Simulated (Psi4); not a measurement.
Here is a job for Psi4.
```
memory 2 GB

molecule mol {
1 1
  S     0.008152   -0.006678    0.114753
  H    -0.525802    1.066360   -0.517771
  H     1.091325   -0.058028   -0.698085
  H    -0.695957   -0.901485   -0.620200
}

set basis 6-31g**
set reference rhf

energy('dlpno-mp2')
print_variables()
```

Question: What does this run give for the number of basis functions, total energy, MP2 correlation energy, nuclear repulsion energy?

Answer: 
```
Quantity                         Result
-------------------------  ------------
number of basis functions            34
total energy               -399.1021 Eh
MP2 correlation energy       -0.1510 Eh
nuclear repulsion energy     19.5455 Eh
```
